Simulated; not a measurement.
Results of a calculation; reference values are marked as such.
Br VI, 30 electrons, occupied as [Ar] 3d10 4s2.

Code: a radial shooting solver on a logarithmic mesh with Libxc functionals. Model: scalar-relativistic Kohn-Sham, PBE, spin-unpolarised, spherical densities, finite nucleus; Fermi nuclear charge, rms radius 4.1629 fm.

Energy parts (Ry):
part                        energy
total                  -5199.99131
kinetic                 5312.94699
electron-nucleus      -12381.65572
Hartree                 2048.87038
exchange-correlation    -180.15296

Orbitals (lengths in bohr, moments of r in powers of bohr):
orbital	occ.	eigenvalue (Ry)	<1/r>
1s	2	-984.2269	35.66
2s	2	-132.6550	7.898
2p	6	-117.6363	7.730
3s	2	-22.69774	2.597
3p	6	-17.94774	2.446
3d	10	-10.08239	2.169
4s	2	-5.95604	0.9129
4p	0	-4.79918	0.8130
4d	0	-3.13468	0.6346
5s	0	-2.65786	0.4555

The highest occupied level is 4s at -81.036 eV. The electron density at the nucleus is 4.502e+04 e/bohr^3 (large components only).

Time and hardware: the calculation behind this took 1.9 s of wall time on one thread (processor not recorded).
